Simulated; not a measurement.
Correlation energies from several functionals, in hartree. Species: Te4+ [Kr] 4d10 5s2; Ga2+ [Ar] 3d10 4s1. Calculated with a radial shooting solver on a logarithmic mesh with Libxc functionals: non-relativistic Kohn-Sham, r2SCAN, spin-polarised, spherical densities, point nucleus; meta-GGA in the generalised Kohn-Sham scheme. Every spin shell is full or empty, so the densities are truly spherical. Functionals are evaluated on that one density, not self-consistently.

[
 {"functional": "PW92", "Te4+": "-4.7785", "Ga2+": "-2.6629"},
 {"functional": "PZ", "Te4+": "-4.7777", "Ga2+": "-2.6581"},
 {"functional": "Wigner", "Te4+": "-2.5932", "Ga2+": "-1.5305"},
 {"functional": "PBE", "Te4+": "-2.6464", "Ga2+": "-1.4049"},
 {"functional": "PBEsol", "Te4+": "-2.9930", "Ga2+": "-1.6074"},
 {"functional": "LYP", "Te4+": "-2.5128", "Ga2+": "-1.4186"},
 {"functional": "P86", "Te4+": "-3.0016", "Ga2+": "-1.5918"},
 {"functional": "PW91", "Te4+": "-2.8657", "Ga2+": "-1.5273"},
 {"functional": "AM05", "Te4+": "-4.4561", "Ga2+": "-2.4565"},
 {"functional": "OP (B88)", "Te4+": "-2.4457", "Ga2+": "-1.3730"},
 {"functional": "TPSS", "Te4+": "-2.6492", "Ga2+": "-1.4067"},
 {"functional": "revTPSS", "Te4+": "-2.6779", "Ga2+": "-1.4270"},
 {"functional": "r2SCAN", "Te4+": "-2.6529", "Ga2+": "-1.4206"},
 {"functional": "Tao-Mo", "Te4+": "-2.5607", "Ga2+": "-1.3412"}
]

Timing: of two timed runs behind this, the shorter took 0.26 s of wall time and the longer 0.28 s, on one thread (processor not recorded).
